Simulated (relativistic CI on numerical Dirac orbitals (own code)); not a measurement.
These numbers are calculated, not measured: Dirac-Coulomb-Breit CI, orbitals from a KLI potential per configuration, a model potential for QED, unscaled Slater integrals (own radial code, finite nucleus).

Configurations in the expansion (outside the closed core [Kr] 4d10): 4f¹⁴5s²5p⁶5d, 4f¹⁴5s²5p⁶5f, 4f¹⁴5s²5p⁵5d², 4f¹⁴5s²5p⁶6s, 4f¹⁴5s5p⁶5d², 4f¹⁴5s²5p⁶5g, 4f¹⁴5s²5p⁵5d5f, 4f¹⁴5s²5p⁶6p, 4f¹⁴5s5p⁶5d5f, 4f¹⁴5s²5p⁵5d5g, 4f¹⁴5s²5p⁶6d, 4f¹⁴5s²5p⁵5d6s, 4f¹⁴5s²5p⁶7s, 4f¹⁴5s5p⁶5d5g, 4f¹⁴5s²5p⁶6f, 4f¹⁴5s²5p⁵5d6p, 4f¹⁴5s²5p⁶7p, 4f¹³5s²5p⁶5d², 4f¹⁴5s²5p⁶7d, 4f¹⁴5s²5p⁵5d6d, 4f¹⁴5p⁶5d³, 4f¹⁴5p⁵5d⁴, 4f¹⁴5p⁵5d³5f, 4f¹⁴5p⁶5d5f², 4f¹⁴5p⁶5f³, 4f¹⁴5p⁵5d²5f², 4f¹⁴5p⁶5f²6s, 4f¹⁴5p⁶5f²5g, 4f¹⁴5p⁵5d5f³. Double excitations out of closed p, d and f shells are left out; levels of such configurations are missing from the list, as are those of other unlisted configurations, and high levels can miss mixing partners. These lack a partner that the ground configuration has and come out too high: 4f¹⁴5s²5p⁵5d5g, 4f¹⁴5s²5p⁵5d6s, 4f¹⁴5s²5p⁵5d6p, 4f¹³5s²5p⁶5d², 4f¹⁴5s²5p⁵5d6d.

At this charge energies of transitions that change n are usually good to better than 1 %, and those within a shell (Δn = 0) to a few per cent.

Outline of the computed level scheme of Pa XXIII. Lowest level of each configuration: 4f¹⁴5s²5p⁶5d ²D3/2 at 0.000 eV; 4f¹⁴5s²5p⁵5d² ⁴D°3/2 at 94.171 eV; 4f¹⁴5s²5p⁶6s ²S1/2 at 126.531 eV; 4f¹⁴5s²5p⁶5f ²F°5/2 at 136.890 eV; 4f¹⁴5s²5p⁶6p ²P°1/2 at 155.085 eV.

Some strong electric-dipole decays among the lowest 45 levels: 4f¹⁴5s²5p⁵5d² ²D°3/2 → 4f¹⁴5s²5p⁶5d ²D3/2 (2.6e+12 s⁻¹); 4f¹⁴5s²5p⁵5d² ²P°1/2 → 4f¹⁴5s²5p⁶5d ²D3/2 (1.4e+12 s⁻¹); 4f¹⁴5s²5p⁶5f ²F°5/2 → 4f¹⁴5s²5p⁶5d ²D3/2 (9.6e+11 s⁻¹); 4f¹⁴5s²5p⁵5d² ²F°5/2 → 4f¹⁴5s²5p⁶5d ²D3/2 (9.6e+11 s⁻¹); 4f¹⁴5s²5p⁵5d² ²D°5/2 → 4f¹⁴5s²5p⁶5d ²D5/2 (6.5e+11 s⁻¹); 4f¹⁴5s²5p⁶5f ²F°7/2 → 4f¹⁴5s²5p⁶5d ²D5/2 (6.3e+11 s⁻¹); 4f¹⁴5s²5p⁵5d² ²P°1/2 → 4f¹⁴5s²5p⁶5d ²D3/2 (6.1e+11 s⁻¹); 4f¹⁴5s²5p⁵5d² ²P°3/2 → 4f¹⁴5s²5p⁶5d ²D5/2 (5.3e+11 s⁻¹).

LS names give the leading component of a level, which can be under half, so a name can repeat, a term be missing and a line seem to break the LS rules.

Run time: the run behind this took 21 s (wall time) on one thread of Intel Xeon Platinum 8259CL (Skylake/Cascade Lake). The host was shared with other jobs.
